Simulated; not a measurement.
Results of a calculation; reference values are marked as such.
Task: Valence configurations of Th+ (all share [Rn]). Level of theory: Dirac Kohn-Sham, PBE, spin-unpolarised, spherical densities, finite nucleus; open shells fill j = l - 1/2 first; Fermi nuclear charge, rms radius 5.7848 fm (a radial shooting solver on a logarithmic mesh with Libxc functionals). Order these by energy: 5f1 7s1 7p1; 5f2 6d1; 5f1 6d1 7s1; 6d1 7s1.5 7p0.5; 7s2 7p1; 6d1 7s1 7p1; 5f1 6d2; 6d1 7s2; 6d1.5 7s1.5; 5f1 7s2.

Result: From the lowest, in eV above it: 5f1 7s2 0.000; 6d1 7s2 0.504; 6d1.5 7s1.5 0.648; 5f1 6d1 7s1 0.845; 5f1 6d2 1.908; 6d1 7s1.5 7p0.5 2.206; 5f1 7s1 7p1 3.202; 5f2 6d1 3.776; 6d1 7s1 7p1 3.920; 7s2 7p1 4.017. NIST lists [Rn] 6d1 7s2 as the ground configuration; this level of theory puts 5f1 7s2 lower, by 0.504 eV. The energies are those of spherical spin-averaged densities, not of single terms.

Run times: 10 timed runs behind this took 0.2 to 0.24 s of wall time each (median 0.22 s), on one thread (processor not recorded).
